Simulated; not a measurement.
Reactions of `O=CO[SiH2][SiH3]`.

Calculated with an electronic-structure code (gas phase, PBE0-D4/def2-TZVP geometries, no zero-point term in ΔE). CCSD(T)/CBS is the MP2 limit (def2-TZVPP, def2-QZVPP) plus CCSD(T) − MP2 in def2-TZVPP, frozen cores. This one scheme is used for every species. Functionals use def2-TZVPP. For Br, Ga, Sc outer-core shells are correlated without core-valence functions, which leaves a few kJ/mol of doubt a bond. Scalar relativity is left out up to krypton. Each species was taken in one conformer, which may not be the lowest.

```
                                                                              reaction  ωB97M-V (kJ/mol)  PBE-D4 (kJ/mol)  MP2/CBS(def2) (kJ/mol)  CCSD(T)/CBS(def2) (kJ/mol)
             `O=CO[SiH2][SiH3]` + `CO[SiH](O)Br` → `CO[SiH](Br)O[SiH3]` + `O=CO[SiH3]`              -105              -75                    -113                        -105
               `O=CO[SiH2][SiH3]` + `[CH3][GaH2]` → `[SiH3][SiH2][CH2][GaH2]` + `O=CO`                68               54                      65                          65
  `O=CO[SiH2][SiH3]` + `[OH][Sc]([OH])[OH]` → `[OH][Sc]([OH])[O][SiH3]` + `O=CO[SiH3]`              -115              -87                    -124                        -117
                                              `O=CO[SiH2][SiH3]` → `[SiH3]C1O[SiH2]O1`                 9               36                      -1                           8
`O=CO[SiH2][SiH3]` + `[NH2][Al]([NH2])[F]` → `[NH2][Al]([F])[NH][SiH3]` + `O=CO[SiH3]`               -60              -37                     -65                         -58
                               `O=CO[SiH2][SiH3]` + `NCF` → `FCN[SiH2][SiH3]` + `O=CO`                40               34                      41                          41
                                          `O=CO[SiH2][SiH3]` → `O=CO[SiH3]` + `[SiH2]`               228              252                     249                         235
                                    `O=CO[SiH2][SiH3]` + CH₃OH → `O=CO[SiH2]CO` + SiH₄                 3               21                       5                           9
                             `O=CO[SiH2][SiH3]` + `CBO` → `CB(O)[SiH2][SiH3]` + `O=CO`                95               70                     100                          94
                            `O=CO[SiH2][SiH3]` + ethylene → `C=C[SiH2][SiH3]` + `O=CO`                77               63                      77                          78
```

Largest T1 diagnostic: 0.016, for `O=CO`.

Wall-clock times of runs on species here (3 to 14 atoms): PBE-D4/def2-TZVPP single point (22 runs), 0.3 to 8 s each on 2 to 4 threads, plus one NVIDIA H100 GPU for one of the runs; wB97M-V/def2-TZVPP single point (22 runs), 0.85 to 19 s each on 2 to 4 threads, plus one NVIDIA H100 GPU for one of the runs; CCSD(T)/def2-QZVPP single point (6 runs), 2.1 s to 8 min each on 2 threads, plus one NVIDIA H100 GPU for 2 of the runs; PBE0-D4/def2-TZVP vibrational analysis (14 runs), 0.9 s to 2.7 min each on 2 to 4 threads. They ran on various AMD EPYC, Arm Neoverse and Intel Xeon processors (where recorded). Some hosts and some GPUs were shared, and the program was a development build.
